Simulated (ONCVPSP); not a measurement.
Building the ONCV potential for bismuth (PBE, scalar-relativistic).

ONCVPSP 4.0.1 input, shortened (lines: element, Z, core and valence counts, functional; n l f; lmax; l rc ep ncon nbas qcut; lloc lpopt rc5 dvloc0; l nproj debl; icmod fcfact rcfact), PBE, scalar-relativistic:

```
  Bi 83.00   12    3        4      upf
    1    0    2.00
    2    0    2.00
    2    1    6.00
    3    0    2.00
    3    1    6.00
    3    2   10.00
    4    0    2.00
    4    1    6.00
    4    2   10.00
    4    3   14.00
    5    0    2.00
    5    1    6.00
    5    2   10.00
    6    0    2.00
    6    1    3.00
    3
    0    1.50    0.00    4    8    3.80
    1    2.10    0.00    4    8    4.70
    2    1.90    0.00    4    9    7.80
    3    1.95    0.16    4    7    5.80
    4    2    1.00    6.00
    0    1    1.20
    1    2    2.10
    2    2    3.10
    3    2    1.40
    1    0.60    0.00
```

All-electron outer shells of the reference configuration (PBE, scalar-relativistic, ld1.x):

```csv
shell,level (eV),outermost node (bohr),outermost maximum (bohr)
4f,-152.59,–,0.34
5p,-95.86,0.48,0.86
5d,-27.08,0.51,1.03
6s,-14.48,0.98,1.88
6p,-4.57,1.14,2.44
```

(1) Is a potential produced?

## Answers

(1) No. ONCVPSP 4.0.1 stopped with "optimize: ERROR ps0norm > uunorm, code will stop": the continuity conditions at rc already need more norm inside rc than the all-electron wave has, so norm conservation cannot be met. It happened in the s channel.

The ONCVPSP run behind this lasted 0.36 s of wall time on one thread (processor not recorded).
